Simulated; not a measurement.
The numbers below are computed, except where a source is named.
Ionisation ladder of protactinium, from Pa to Pa12+. Each ion is in the ground configuration listed by NIST, and IE = E(next ion) - E(this ion). Code: a radial shooting solver on a logarithmic mesh with Libxc functionals. Model: Dirac Kohn-Sham, BLYP, spin-unpolarised, spherical densities, finite nucleus; open shells fill j = l - 1/2 first; Fermi nuclear charge, rms radius 5.6995 fm.

| species | configuration | IE, Delta-SCF (eV) | -e(HOMO) (eV) | HOMO | <r> HOMO (bohr) | IE, NIST (eV) | kind | error (eV) |
|---|---|---|---|---|---|---|---|---|
| Pa | [Rn] 5f2 6d1 7s2 | 5.471 | 2.156 | 5f5/2 | 1.61 | 5.9 | semi-emp. | -0.419 |
| Pa+ | [Rn] 5f2 7s2 | 12.750 | 9.425 | 5f5/2 | 1.55 | 11.9 | semi-emp. | +0.850 |
| Pa2+ | [Rn] 5f2 6d1 | 18.159 | 14.195 | 6d3/2 | 2.78 | 18.6 | semi-emp. | -0.441 |
| Pa3+ | [Rn] 5f2 | 30.939 | 24.199 | 5f5/2 | 1.48 | 30.9 | semi-emp. | +0.039 |
| Pa4+ | [Rn] 5f1 | 45.386 | 37.934 | 5f5/2 | 1.38 | 44.3 | theory | +1.086 |
| Pa5+ | [Rn] | 73.312 | 67.084 | 6p3/2 | 1.77 | 72 | theory | +1.312 |
| Pa6+ | [Hg] 6p5 | 86.026 | 79.606 | 6p3/2 | 1.73 | 85 | theory | +0.926 |
| Pa7+ | [Hg] 6p4 | 99.099 | 92.505 | 6p3/2 | 1.69 | 99 | theory | +0.199 |
| Pa8+ | [Hg] 6p3 | 112.50 | 105.75 | 6p3/2 | 1.66 | 111 | theory | +1.5 |
| Pa9+ | [Hg] 6p2 | 138.95 | 131.43 | 6p1/2 | 1.49 | 137 | theory | +2.0 |
| Pa10+ | [Hg] 6p1 | 154.20 | 146.52 | 6p1/2 | 1.47 | 153 | theory | +1.2 |
| Pa11+ | [Hg] | 191.07 | 182.75 | 6s1/2 | 1.36 | 187 | theory | +4.1 |
| Pa12+ | [Xe] 4f14 5d10 6s1 | 207.93 | 199.44 | 6s1/2 | 1.34 | 203 | theory | +4.9 |

Reference values: NIST Atomic Spectra Database (exp. = measured, semi-emp. = semi-empirical, theory = theoretical value adopted there). Errors are taken from the NIST values before rounding. The ionisation energy per charge of the ion left behind rises most, in proportion, at Pa5+ ([Rn]), from 9.077 to 12.219 eV. Against the entries that are not theoretical the mean signed error is -0.6 % and the largest +7.1 %. Spin polarisation and multiplet splitting are left out, so open shells lie too high by an amount that depends on their filling.

Beside tabulated values, note that spin-unpolarised runs miss the spin-polarisation part of the exchange energy of open shells.

Timing: 14 timed runs behind this needed 0.17 to 3.6 s of wall time each (median 0.18 s), on one thread (processor not recorded).
